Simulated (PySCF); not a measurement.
Solvent effects on NMR parameters

Atom-mapped SMILES (the numbers label the heavy atoms): `[CH3:1][c:2]1[cH:3][cH:4][cH:5][c:6]2[cH:7][cH:8][n:9][cH:10][c:11]12`. Hydrogens are named by the atom that carries them.

GIAO PBE0/pcSseg-1 in PySCF 2.14 on one PBE0-D3(BJ)/def2-SVP conformer, non-relativistic, equivalent nuclei averaged. Solvents enter as an IEF-PCM continuum (chloroform with ε = 4.7, water with ε = 78.4) around the gas-phase geometry. Shifts are referred to TMS computed in the same medium.

In chloroform, δ in ppm: C10 155.7, C8 150.2, C2 143.4, C6 140.2, C4 137.3, C3 134.6, C5 131.6, C11 130.9, C7 127.2, C1 21.3, H(C10) 9.63, H(C8) 8.88, H(C5) 8.01, H(C4) 7.93. Dipole moment 3.19 D.

**Question.** How does each δ change in the more polar medium?

**Answer.** 
| atoms | environment | Δδ, water |
| --- | --- | --- |
| C10 | aromatic CH next to a ring nitrogen | +0.7 |
| C8 | aromatic CH next to a ring nitrogen | 0.0 |
| C2 | substituted aromatic carbon | +0.9 |
| C6 | ring-fusion aromatic carbon | +0.3 |
| C4 | aromatic CH | +1.1 |
| C3 | aromatic CH | +0.8 |
| C5 | aromatic CH | +0.4 |
| C11 | ring-fusion aromatic carbon | +0.3 |
| C7 | aromatic CH | +0.9 |
| C1 | methyl carbon on an aromatic ring | +0.1 |
| H(C10) | hydrogen on an aromatic CH next to a ring nitrogen | +0.03 |
| H(C8) | hydrogen on an aromatic CH next to a ring nitrogen | 0.00 |
| H(C5) | hydrogen on an aromatic CH | +0.11 |
| H(C4) | hydrogen on an aromatic CH | +0.11 |

Changes are relative to chloroform. The dipole moment becomes 3.51 D in water.

**Question.** Which of the listed nuclei move most (in ppm), and what does the model miss? (N and O are left out, as their reference compounds move with the solvent too.)

**Answer.** C4 (aromatic CH, +1.1 ppm) in water. A continuum only polarises the solute; specific hydrogen bonds, the anisotropy of aromatic solvents and changes of geometry or conformer are outside it.

Time and hardware: of two timed runs behind this (PBE0/pcSseg-1 NMR shielding; inputs of 20 atoms), the shorter took 25 s of wall time and the longer 26 s, on one thread of AMD EPYC 9R45. The hosts were shared with other jobs.
